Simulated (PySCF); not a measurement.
Several orderings of computed values.

All species are isolated and taken at one optimised geometry, non-relativistic unless stated; the electronic structure was computed with PySCF and density fitting.

The conformers computed, where there is a choice (atom-mapped SMILES and torsion angles):
- `[CH3:1][CH2:2][P:3]([CH2:4][CH3:5])[CH2:6][CH3:7]`: C1–C2–P3–C4 178°, C2–P3–C4–C5 77°, C2–P3–C6–C7 178°
- `[CH3:1][CH2:2][CH:3]([GeH3:4])[GeH3:5]`: C1–C2–C3–Ge4 -176°
- `[CH3:1][CH2:2]/[C:3](=[CH:4]/[O:5][CH3:6])[C:7]([F:8])([F:9])[F:10]`: C1–C2–C3–C4 108°, C3–C4–O5–C6 -173°, C2–C3–C7–F8 -138°
- `[CH3:1][NH:2][c:3]1[cH:4][cH:5][cH:6][s:7]1`: C1–N2–C3–C4 -9°
- `[CH3:1]/[C:2]([Cl:3])=[C:4](/[CH3:5])[Se:6]/[C:7]([CH3:8])=[C:9](\[CH3:10])[Cl:11]`: C2–C4–Se6–C7 126°, C4–Se6–C7–C8 -59°

The conformers of `C=COC(=O)COC(F)F` aren't listed.

Question: Rank by HOMO energy, highest first (PBE0/def2-SVPD at PBE0-D3(BJ)/def2-SVP geometries).
A. `C[As+](C)(C)C`
B. `CC[CH]([GeH3])[GeH3]`
C. `C=COC(=O)COC(F)F`
D. `CCP(CC)CC`
E. `C[S][Cu]<-[NH3]`

Answer: E (-5.00 eV), D (-6.26 eV), C (-7.85 eV), B (-7.96 eV), A (-14.57 eV).

Q: By how much do the two ends of that ranking differ?

A: By 9.57 eV, between `C[S][Cu]<-[NH3]` and `C[As+](C)(C)C`.

Question: Rank by HOMO–LUMO gap, lowest first (PBE0/def2-SVPD at PBE0-D3(BJ)/def2-SVP geometries).
A. `C[S][Cu]<-[NH3]`
B. `C=COC(=O)COC(F)F`
C. `CC[CH]([GeH3])[GeH3]`
D. `CCP(CC)CC`
E. `C[As+](C)(C)C`

Answer: A (4.09 eV), B (6.83 eV), D (7.09 eV), C (8.18 eV), E (10.92 eV).

Q: By how much do the two ends of that ranking differ?

A: By 6.83 eV, between `C[As+](C)(C)C` and `C[S][Cu]<-[NH3]`.

Question: Rank by dipole moment, highest first (wB97X-D/def2-SVPD at PBE0-D3(BJ)/def2-SVP geometries).
A. `CNc1cccs1`
B. `CB(Cl)Cl`
C. `CC/C(=C/OC)C(F)(F)F`
D. `C/C(Cl)=C(/C)[Se]/C(C)=C(\C)Cl`
E. `Fc1cnnnc1`

Answer: C (4.13 D), E (3.69 D), A (1.81 D), B (1.55 D), D (0.74 D).

Q: Give the two extremes of that set in atomic units.

A: `C/C(Cl)=C(/C)[Se]/C(C)=C(\C)Cl`: 0.29 au; `CC/C(=C/OC)C(F)(F)F`: 1.62 au.

Question: Rank by vertical ionisation energy, lowest first (ΔSCF wB97X-D/def2-SVPD at PBE0-D3(BJ)/def2-SVP geometries).
A. `C(F)(F)(/C(CC)=C\OC)F`
B. `CB(Cl)Cl`
C. `Fc1cnnnc1`
D. `CNc1cccs1`

Answer: D (7.42 eV), A (8.86 eV), C (10.08 eV), B (11.55 eV).

Question: Rank by electronic spatial extent ⟨r²⟩ about the centre of nuclear charge, lowest first (wB97X-D/def2-SVPD at PBE0-D3(BJ)/def2-SVP geometries).
A. `Fc1cnnnc1`
B. `CNC1=CC=CS1`
C. `CB(Cl)Cl`
D. `C/C(Cl)=C(/C)[Se]/C(C)=C(\C)Cl`
E. `CC/C(=C/OC)C(F)(F)F`

Answer: C (544 bohr²), A (577 bohr²), B (920 bohr²), E (1598 bohr²), D (3850 bohr²).

Question: Rank by lowest triplet excitation (Tamm–Dancoff), highest first (TDA wB97X-D/def2-SVPD at PBE0-D3(BJ)/def2-SVP geometries).
A. `CNc1cccs1`
B. `CB(Cl)Cl`
C. `C/C(Cl)=C(/C)[Se]/C(C)=C(\C)Cl`
D. `FC(F)(F)/C(=C\OC)CC`
E. `Fc1cnnnc1`

Answer: B (6.00 eV), D (3.93 eV), C (3.82 eV), A (3.42 eV), E (3.03 eV).

Q: Give the two extremes of that set in kJ/mol.

A: `Fc1cnnnc1`: 293 kJ/mol; `CB(Cl)Cl`: 579 kJ/mol.

Wall times: TDDFT wB97X-D/def2-SVPD (5 runs, 7 to 23 atoms), 22 s to 5.6 min each; TDDFT PBE0/def2-SVPD (5 runs, 10 to 22 atoms), 48 s to 3.2 min each. They ran on one thread of various AMD EPYC, Arm Neoverse and Intel Xeon processors (where recorded). This isn't a like-for-like benchmark. Some hosts were shared, so the times are rough.
